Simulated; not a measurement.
Gas-phase electronic energies from the program, PBE0-D4/def2-TZVP geometries. CCSD(T)/CBS adds triple-zeta CCSD(T) − MP2 to the extrapolated MP2 energy (def2 sets, frozen cores). This one scheme is used for every species. DFT in def2-TZVPP. One conformer a species, not always the lowest.

Reaction (formal exchange of groups at the Si–S bond): `C#CS[SiH3]` + `F[C]1=C[CH2][AlH]1` → `F[C]1=C([SiH3])[CH2][AlH]1` + `C#CS`

```tsv
level	ΔE (kcal/mol)	difference from CCSD(T)/CBS
PBE-D4	11.8	-0.2
PBE0-D4	12.3	0.3
ωB97X-V	11.9	-0.1
ωB97M-V	11.8	-0.2
B2PLYP	12.0	0.0
PBE	12.2	0.2
r2SCAN	12.3	0.3
PBE0	12.7	0.7
SCS-MP2/def2-TZVPP	11.9	-0.1
CCSD/def2-TZVPP	11.6	-0.4
CCSD(T)/def2-TZVPP	11.3	-0.7
HF/def2-QZVPP	13.2	1.2
MP2/def2-QZVPP	12.4	0.4
SCS-MP2/def2-QZVPP	12.3	0.3
HF/CBS(def2)	13.2	1.2
CCSD/CBS(def2)	12.2	0.2
CCSD(T)/CBS	12.0	0
```

Largest T1 diagnostic among the species: 0.013.

In def2-TZVPP, CCSD(T) changes the Hartree–Fock value by −1.8 kcal/mol (the triples alone add −0.2 kcal/mol) and MP2 changes it by −1.1 kcal/mol.

CCSD(T)/CBS has its own doubt, a few kJ/mol and more with outer-core shells, so smaller differences from it don't rank the levels.

Wall times of runs on species here (5 to 12 atoms): PBE-D4/def2-TZVPP single point (4 runs), 1.9 to 3.7 s each on 2 to 4 threads; PBE0-D4/def2-TZVP vibrational analysis (3 runs), 43 s to 3.2 min each on 2 threads. They ran on Arm Neoverse V1 or Arm Neoverse V2 (where recorded). Some hosts were shared with other jobs. The program was a development build.
